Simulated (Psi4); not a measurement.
C2H10Ga2O2, singlet, geometry from GFN2-xTB (such geometries of metal compounds can be far from the true shape); HF/STO-3G run with Psi4.

Input for Psi4:
```
memory 2 GB

molecule mol {
0 1
Ga    1.462777   -0.256891   -0.022862
Ga   -1.467729    0.286402   -0.204175
O     0.217631    1.252481    0.035270
C     0.459174    2.637071    0.279719
H     1.349725    2.746752    0.905953
H     0.617188    3.166568   -0.664006
H    -0.402555    3.071953    0.795050
H     2.114698   -0.480519    1.359958
H     2.228218   -0.292676   -1.362608
O    -0.230896   -1.229889   -0.154595
C    -0.492776   -2.631886   -0.123250
H    -1.470697   -2.809697    0.334265
H    -0.491921   -3.040316   -1.137712
H     0.280252   -3.134184    0.466102
H    -2.316579    0.341410    1.085653
H    -2.030244    0.496666   -1.625967
}

set {
  basis sto-3g
  reference rhf
}

energy('scf')
print_variables()
```

It wrote (shortened):

```
   => Loading Basis Set <=

    Name: STO-3G
    Role: ORBITAL
    Keyword: BASIS

         ---------------------------------------------------------
                                   SCF
               by Justin Turney, Rob Parrish, Andy Simmonett
                          and Daniel G. A. Smith
                              RHF Reference
         ---------------------------------------------------------

  ==> Geometry <==

    Molecular point group: c1
    Full point group: C1

    Geometry (in Angstrom), charge = 0, multiplicity = 1:

       Center              X                  Y                   Z               Mass
    ------------   -----------------  -----------------  -----------------  -----------------
         GA           1.468071179413    -0.269269003138     0.053254935077    68.925573500000
         GA          -1.462434820587     0.274023996862    -0.128058064923    68.925573500000
         O            0.222925179413     1.240102996862     0.111386935077    15.994914619570
         C            0.464468179413     2.624692996862     0.355835935077    12.000000000000
         H            1.355019179413     2.734373996862     0.982069935077     1.007825032230
         H            0.622482179413     3.154189996862    -0.587889064923     1.007825032230
         H           -0.397260820587     3.059574996862     0.871166935077     1.007825032230
         H            2.119992179413    -0.492897003138     1.436074935077     1.007825032230
         H            2.233512179413    -0.305054003138    -1.286491064923     1.007825032230
         O           -0.225601820587    -1.242267003138    -0.078478064923    15.994914619570
         C           -0.487481820587    -2.644264003138    -0.047133064923    12.000000000000
         H           -1.465402820587    -2.822075003138     0.410381935077     1.007825032230
         H           -0.486626820587    -3.052694003138    -1.061595064923     1.007825032230
         H            0.285546179413    -3.146562003138     0.542218935077     1.007825032230
         H           -2.311284820587     0.329031996862     1.161769935077     1.007825032230
         H           -2.024949820587     0.484287996862    -1.549850064923     1.007825032230

  Running in c1 symmetry.

  Rotational constants: A =      0.05769  B =      0.04930  C =      0.02760 [cm^-1]
  Rotational constants: A =   1729.45370  B =   1477.99421  C =    827.45260 [MHz]
  Nuclear repulsion =  810.539731900740207

  Charge       = 0
  Multiplicity = 1
  Electrons    = 100
  Nalpha       = 50
  Nbeta        = 50

  ==> Algorithm <==

  SCF Algorithm Type is DF.
  DIIS enabled.
  MOM disabled.
  Fractional occupation disabled.
  Guess Type is SAD.
  Energy threshold   = 1.00e-06
  Density threshold  = 1.00e-06
  Integral threshold = 1.00e-12

  ==> Primary Basis <==

  Basis Set: STO-3G
    Blend: STO-3G
    Number of shells: 38
    Number of basis functions: 66
    Number of Cartesian functions: 68
    Spherical Harmonics?: true
    Max angular momentum: 2

   => Loading Basis Set <=

    Name: (STO-3G AUX)
    Role: JKFIT
    Keyword: DF_BASIS_SCF

  ==> Integral Setup <==

  SCF_SUBTYPE=INCORE selected. In-core MEM_DF algorithm will be used.
  Using in-core AOs.

  ==> MemDFJK: Density-Fitted J/K Matrices <==

    J tasked:                   Yes
    K tasked:                   Yes
    wK tasked:                   No
    Algorithm:                 Core
    Schwarz Cutoff:           1E-12
    Mask sparsity (%):       8.9532
    Fitting Condition:        1E-10

   => Auxiliary Basis Set <=

  Basis Set: (STO-3G AUX)
    Blend: DEF2-UNIVERSAL-JKFIT
    Number of shells: 280
    Number of basis functions: 1016
    Number of Cartesian functions: 1306
    Spherical Harmonics?: true
    Max angular momentum: 5

  Minimum eigenvalue in the overlap matrix is 2.3267780890E-01.
  Reciprocal condition number of the overlap matrix is 1.0027174341E-01.
    Using symmetric orthogonalization.

  ==> Pre-Iterations <==

  SCF Guess: Superposition of Atomic Densities via on-the-fly atomic UHF (no occupation information).

   -------------------------
    Irrep   Nso     Nmo
   -------------------------
     A         66      66
   -------------------------
    Total      66      66
   -------------------------

  ==> Iterations <==

                           Total Energy        Delta E     RMS |[F,P]|

   @DF-RHF iter SAD: -4021.44209359488696   -4.02144e+03   0.00000e+00
   @DF-RHF iter   1: -4029.35685033657637   -7.91476e+00   1.54421e-02 ADIIS/DIIS
   @DF-RHF iter   2: -4030.17970444590492   -8.22854e-01   3.47302e-03 ADIIS/DIIS
   @DF-RHF iter   3: -4030.21429691749063   -3.45925e-02   7.95171e-04 ADIIS/DIIS
   @DF-RHF iter   4: -4030.21724194891203   -2.94503e-03   2.84781e-04 ADIIS/DIIS
   @DF-RHF iter   5: -4030.21779181415422   -5.49865e-04   8.03735e-05 DIIS
   @DF-RHF iter   6: -4030.21786565976345   -7.38456e-05   4.01688e-05 DIIS
   @DF-RHF iter   7: -4030.21789479911513   -2.91394e-05   1.63157e-05 DIIS
   @DF-RHF iter   8: -4030.21790027746601   -5.47835e-06   4.88790e-06 DIIS
   @DF-RHF iter   9: -4030.21790073369084   -4.56225e-07   1.66921e-06 DIIS
   @DF-RHF iter  10: -4030.21790078413687   -5.04460e-08   2.70158e-07 DIIS
  Energy and wave function converged.

  ==> Post-Iterations <==

    Orbital Energies [Eh]
    ---------------------

    Doubly Occupied:

[...]
    Virtual:

[...]
      66A      0.727694

    Final Occupation by Irrep:
              A
    DOCC [    50 ]
    NA   [    50 ]
    NB   [    50 ]

  @DF-RHF Final Energy: -4030.21790078413687

   => Energetics <=

    Nuclear Repulsion Energy =            810.5397319007402075
    One-Electron Energy =               -7272.0433773972408744
    Two-Electron Energy =                2431.2857447123642487
    Total Energy =                      -4030.2179007841368730

Computation Completed

Properties will be evaluated at   0.000000,   0.000000,   0.000000 [a0]

Properties computed using the SCF density matrix

 Multipole Moments:

 ------------------------------------------------------------------------------------
     Multipole            Electronic (a.u.)      Nuclear  (a.u.)        Total (a.u.)
 ------------------------------------------------------------------------------------

 L = 1.  Multiply by 2.5417464519 to convert [e a0] to [Debye]
 Dipole X            :          0.0914472           -0.1015559           -0.0101087
 Dipole Y            :          0.0766968           -0.0853331           -0.0086362
 Dipole Z            :         -1.2115982            1.3501120            0.1385138
 Magnitude           :                                                    0.1391504

 ------------------------------------------------------------------------------------

  Variable Map:
  ----------------------------------------------------------------------------
[...]
  Array Variable Map:
  ----------------------------------------------------------------------------
[...]
[...]
```
